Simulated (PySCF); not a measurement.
An unknown is described by computed data only.

Formula: C4H6NPSi.

* Rotational structure: rotational constants A, B, C: 3.961, 1.232, 0.950 GHz [GFN2-xTB]
* UV, strongest line: among the 8 lowest singlet transitions: S7 at 6.14 eV (202 nm, f = 0.232) [TDDFT PBE0/def2-SVPD]
* Polarisability: 103.7 au [PBE0/def2-SVPD]
* Triplet: lowest triplet excitation (Tamm–Dancoff): 3.21 eV [TDA PBE0/def2-SVPD]
* Dipole: 1.57 D [PBE0/def2-SVPD]
* UV, first state: lowest singlet excitation: 3.64 eV (341 nm, f = 0.003) [TDDFT PBE0/def2-SVPD]
* NMR, other nuclei: isotropic shieldings of nuclei other than C and H, by class: -106 (1 N), 415 (1 Si), 103 (1 P) ppm [GIAO PBE0/pcSseg-1]
* 1H NMR: chemical shifts (computed TMS as zero) by class: 10.79 (1 H), 9.98 (1 H), 9.35 (1 H), 4.58 (3 H) ppm [GIAO PBE0/pcSseg-1]
* 13C NMR: chemical shifts (computed TMS as zero) by class: 192.5 (1 C), 183.5 (1 C), 156.7 (1 C), 131.9 (1 C) ppm [GIAO PBE0/pcSseg-1]

Gas-phase values; electronic properties from PySCF, density fitting. Levels stand in brackets. Isolated species at its GFN2-xTB geometry, gas phase. NMR values are class means; diastereotopic atoms form classes of their own.

Problem. Give a SMILES that accounts for the data.

Solution. Numbering: `[SiH3:1][c:2]1[cH:3][n:4][cH:5][p:6][cH:7]1`. 4 carbons fall into 4 classes; from least to most shielded: aromatic CH next to a ring nitrogen [C5] (192.5 ppm), aromatic CH carbon [C7] (183.5 ppm), aromatic CH next to a ring nitrogen [C3] (156.7 ppm), substituted aromatic carbon [C2] (131.9 ppm). Hydrogen classes from least to most shielded: 1 H on an aromatic CH next to a ring nitrogen, C5 (10.79 ppm), 1 H on an aromatic CH carbon, C7 (9.98 ppm), 1 H on an aromatic CH next to a ring nitrogen, C3 (9.35 ppm), 3 H on an SiH3 silicon, Si1 (4.58 ppm). The other shieldings belong to: -106 ppm, pyridine-type nitrogen [N4]; 415 ppm, SiH3 silicon [Si1]; 103 ppm, phosphorus bonded to 2 C [P6]. S1 is mainly HOMO→LUMO (weight 0.99); the largest Löwdin shares of the orbital it empties are 0.47 on the pyridine-type nitrogen, 0.20 on the phosphorus bonded to 2 C, 0.11 on an aromatic CH next to a ring nitrogen and 0.08 on an aromatic CH next to a ring nitrogen, of the orbital it fills 0.34 on the phosphorus bonded to 2 C, 0.18 on an aromatic CH next to a ring nitrogen, 0.18 on the aromatic CH carbon and 0.10 on an aromatic CH next to a ring nitrogen. By its constants the optimised geometry is an asymmetric top. Structure: `[SiH3]c1cncpc1`. Computed isomers that give other values at the same levels: `[SiH3]c1cpccn1` (13C chemical shifts (computed TMS as zero) by class: 170.0 (1 C), 164.2 (1 C), 156.0 (1 C), 154.6 (1 C) ppm); `[SiH3]c1cnccp1` (13C chemical shifts (computed TMS as zero) by class: 162.7 (1 C), 161.5 (1 C), 157.9 (1 C), 156.1 (1 C) ppm). The assignments are read from this structure; whether some other isomer fits the data as well wasn't checked.

Wall time of the runs with 13 atoms in the input: PBE0/pcSseg-1 NMR shielding (3 runs), 25 to 64 s each; TDDFT PBE0/def2-SVPD, 82 s. They ran on one thread of Arm Neoverse V1 (where recorded). This isn't a like-for-like benchmark. Some hosts were shared with other jobs.
